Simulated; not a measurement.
`BCSBO` + `F[SiH2][SiH3]` → `OB[SiH2][SiH2]F` + `BCS`  (formal exchange of groups at a B–S bond)

Gas-phase electronic energies from the program, PBE0-D4/def2-TZVP geometries. CBS: MP2 limit from def2 TZ/QZ plus the TZ coupled-cluster correction, frozen cores. DFT in def2-TZVPP. B3LYP here is the variant with VWN-RPA as its local correlation; programs differ in this. Each species was taken in one conformer, which may not be the lowest. Close contacts that the SMILES don't draw, and that count in the energies: S···B 2.14 Å in `BCSBO`.

`BCSBO`:

```xyz
11

B     1.314    0.481   -0.258
C     0.715   -0.886   -0.671
S    -0.622    0.292   -1.159
B    -1.636    0.458    0.363
O    -1.294   -0.009    1.572
H     2.000    1.082   -1.027
H     1.188    0.873    0.868
H     0.343   -1.616    0.044
H     1.057   -1.365   -1.585
H    -2.678    1.020    0.222
H    -0.387   -0.330    1.631
```

`F[SiH2][SiH3]`:

Z-matrix (Å, degrees):
```
Si
Si 1 2.343
F 1 1.607 2 109.8
H 1 1.486 2 111.3 3 -119.2
H 1 1.486 2 111.3 3 119.2
H 2 1.489 1 108.2 3 179.8
H 2 1.487 1 110.7 3 60.5
H 2 1.487 1 110.7 3 -60.8
```

`OB[SiH2][SiH2]F`:

Z-matrix (Å, degrees):
```
Si
B 1 2.047
Si 1 2.345 2 107.4
H 1 1.490 2 112.7 3 121.0
H 1 1.492 2 110.3 3 -118.7
O 2 1.344 1 122.5 3 12.6
H 2 1.200 1 121.2 3 -168.2
F 3 1.631 1 104.2 2 -17.6
H 3 1.486 1 113.8 2 97.7
H 3 1.485 1 116.4 2 -134.4
H 6 0.966 2 114.9 1 -1.3
```

`BCS`:

Cartesian coordinates in Å:
```
B 0.322 -0.707 -0.697
C -0.276 -0.088 0.590
S -0.157 1.700 0.850
H 0.694 -0.038 -1.617
H 0.370 -1.901 -0.783
H 0.132 -0.594 1.472
H -1.337 -0.390 0.572
H 0.252 2.019 -0.387
```

| level | ΔE (kJ/mol) | difference from CCSD(T)/CBS |
| --- | --- | --- |
| B3LYP-D4 | 111.7 | -6.9 |
| PBE0 | 120.0 | 1.4 |
| HF/def2-TZVPP | 92.2 | -26.4 |
| MP2/def2-TZVPP | 133.5 | 14.9 |
| CCSD(T)/def2-TZVPP | 119.2 | 0.6 |
| HF/def2-QZVPP | 92.2 | -26.4 |
| MP2/def2-QZVPP | 133.2 | 14.6 |
| SCS-MP2/def2-QZVPP | 121.9 | 3.3 |
| HF/CBS(def2) | 92.2 | -26.4 |
| CCSD/CBS(def2) | 111.6 | -7.0 |
| CCSD(T)/CBS | 118.6 | 0 |

Largest T1 diagnostic among the species: 0.014.

In def2-TZVPP, CCSD(T) changes the Hartree–Fock value by +27.0 kJ/mol (the triples alone add +6.9 kJ/mol) and MP2 changes it by +41.3 kJ/mol.

CCSD(T)/CBS has its own doubt, a few kJ/mol and more with outer-core shells, so smaller differences from it don't rank the levels.

Wall-clock times of runs on species here (8 to 11 atoms): PBE0-D4/def2-TZVPP single point (4 runs), 1.9 to 2.7 s each on 2 to 4 threads; B3LYP-D4/def2-TZVPP single point (4 runs), 2 to 4.1 s each on 2 to 4 threads; MP2/def2-QZVPP single point (4 runs), 8.5 to 17 s each on 2 to 4 threads; PBE0-D4/def2-TZVP relaxation (4 runs), 8.5 to 80 s each on 2 to 4 threads; PBE0-D4/def2-TZVP vibrational analysis (2 runs), 40 to 62 s each on 2 threads; CCSD(T)/def2-TZVPP single point (4 runs), 13 s to 2.1 min each on 2 to 4 threads. They ran on Arm Neoverse V1 or Arm Neoverse V2 (where recorded). Some hosts were shared, so the times are rough. The program was a development build.
